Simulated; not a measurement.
Reaction (hydrogenolysis of a Zn–C bond): `[CH3][Zn][CH2]Cl` + H₂ → `Cl[CH2][ZnH]` + CH₄

Computed with an electronic-structure code on PBE0-D4/def2-TZVP structures; ΔE is electronic, products minus reactants. CBS: MP2 limit from def2 TZ/QZ plus the TZ coupled-cluster correction, frozen cores. This one scheme is used for every species. DFT in def2-TZVPP. B3LYP here is the variant with VWN-RPA as its local correlation; programs differ in this. Scalar relativity is left out up to krypton. Each species was taken in one conformer, which may not be the lowest.

Is it downhill or uphill in electronic energy at CCSD(T)/CBS, and by how much? (An estimate is asked.)

The program gave: Downhill: ΔE = -34.5 kJ/mol.

What do these levels give: B2PLYP, PBE, PBE0, B3LYP, HF/def2-TZVPP, SCS-MP2/def2-TZVPP, CCSD/def2-TZVPP, CCSD(T)/def2-TZVPP, SCS-MP2/def2-QZVPP, HF/CBS(def2), MP2/CBS(def2), CCSD/CBS(def2)? (Best estimate.)

The program gave: B2PLYP -41.4, PBE -38.0, PBE0 -42.9, B3LYP -46.4, HF/def2-TZVPP -66.8, SCS-MP2/def2-TZVPP -37.4, CCSD/def2-TZVPP -43.4, CCSD(T)/def2-TZVPP -38.4, SCS-MP2/def2-QZVPP -35.2, HF/CBS(def2) -66.1, MP2/CBS(def2) -26.1, CCSD/CBS(def2) -39.4 kJ/mol.

Largest T1 diagnostic among the species: 0.014.

The D4 term adds +4.0 kJ/mol with B3LYP and +2.3 kJ/mol with PBE0; it sums over pairs of atoms, weighted by their polarisabilities, and B3LYP, whose exchange is more repulsive, gets the larger term. From PBE to PBE0 (25 % exact exchange), in def2-TZVPP and without D4, ΔE moves by −4.9 kJ/mol. In def2-TZVPP, CCSD(T) changes the Hartree–Fock value by +28.3 kJ/mol (the triples alone add +4.9 kJ/mol) and MP2 by +36.8 kJ/mol.

Wall times of runs on species here (2 to 9 atoms): CCSD(T)/def2-TZVPP single point (2 runs), 0.1 to 0.55 s each on 2 threads; PBE0-D4/def2-TZVPP single point (4 runs), 0.05 to 5.5 s each on 2 to 4 threads; CCSD(T)/def2-QZVPP single point (2 runs), 0.15 to 4.8 s each on 2 threads; PBE0-D4/def2-TZVP relaxation (4 runs), 0.15 to 33 s each on 2 to 4 threads. They ran on Arm Neoverse N1 or Arm Neoverse V2 (where recorded). Some hosts were shared with other jobs. The program was a development build.
